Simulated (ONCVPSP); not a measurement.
# LDA (Perdew-Wang 92) ONCV dataset for arsenic (As), scalar-relativistic all-electron reference.

ONCVPSP 4.0.1 was run on this input:

```
# ATOM AND REFERENCE CONFIGURATION
# atsym  z   nc   nv     iexc    psfile
  As 33.00    5    3  -001012      upf
#
#   n    l    f
    1    0    2.00
    2    0    2.00
    2    1    6.00
    3    0    2.00
    3    1    6.00
    3    2   10.00
    4    0    1.00
    4    1    4.00
#
# PSEUDOPOTENTIAL AND OPTIMIZATION
# lmax
    2
#
#   l,   rc,      ep,       ncon, nbas, qcut
    0    1.20    0.00    3    7    6.90
    1    1.70    0.00    4    8    4.00
    2    0.60    0.00    4    7   17.30
#
# LOCAL POTENTIAL
# lloc, lpopt,  rc(5),   dvloc0
    4    5    0.45    0.00
#
# VANDERBILT-KLEINMAN-BYLANDER PROJECTORs
# l, nproj, debl
    0    2    3.50
    1    2    1.00
    2    2    1.00
#
# MODEL CORE CHARGE
# icmod, fcfact, rcfact
    2    0.70    1.05
#
# LOG DERIVATIVE ANALYSIS
# epsh1, epsh2, depsh
   -3.00    5.00    0.02
#
# OUTPUT GRID
# rlmax, drl
    6.00    0.01
#
# TEST CONFIGURATIONS
# ncnf
    4
# nvcnf
#   n    l    f
    3
    3    2   10.00
    4    0    2.00
    4    1    3.00
#
    3
    3    2   10.00
    4    0    2.00
    4    1    2.00
#
    3
    3    2   10.00
    4    0    2.00
    4    1    1.00
#
    3
    3    2   10.00
    4    0    2.00
    4    1    0.00
#
```

Command:

```bash
oncvpsp.x < As.dat > As.out
```

The program printed (shortened: citation, most of the input echo, consistency checks and plot data are left out):

```
ONCVPSP  (Optimized Norm-Conservinng Vanderbilt PSeudopotential)
scalar-relativistic version 4.0.1

#   n    l    f        energy (Ha)
    1    0    2.00    -4.2998452E+02
    2    0    2.00    -5.4608932E+01
    2    1    6.00    -4.7943732E+01
    3    0    2.00    -7.0256631E+00
    3    1    6.00    -4.9643197E+00
    3    2   10.00    -1.5628669E+00
    4    0    1.00    -5.7270691E-01
    4    1    4.00    -2.1954877E-01

Reference configufation results
  iterations    22
  all-electron total energy (Ha)   -2.25740488D+03

Begin loop to  construct optimized pseudo wave functions
and semi-local pseudopoentials for all angular momenta

   Wellstate for l =  0  n =  6
     eigenvalue =   2.9273
     asymptotic potential =   3.4273
     half-point radius =  3.0778

Calculating optimized projector #   1

 for l=   0

    Fraction of norm inside rc  0.130802
    Optimizing pswf for qcut=   6.89 a_B^-1,  ecut=  23.77 Ha
    Residual kinetic energy error=  5.92D-04 Ha
 ERROR pspot:  first pseudo wave function has node,          program will stop
 ERROR pspot: try changing psp parameters for this l
```

The run stopped because the optimised pseudo-wave of the first projector has a node, so the radial equation cannot be inverted for a potential.

The run took about 0.21 s on one core of a shared server CPU.
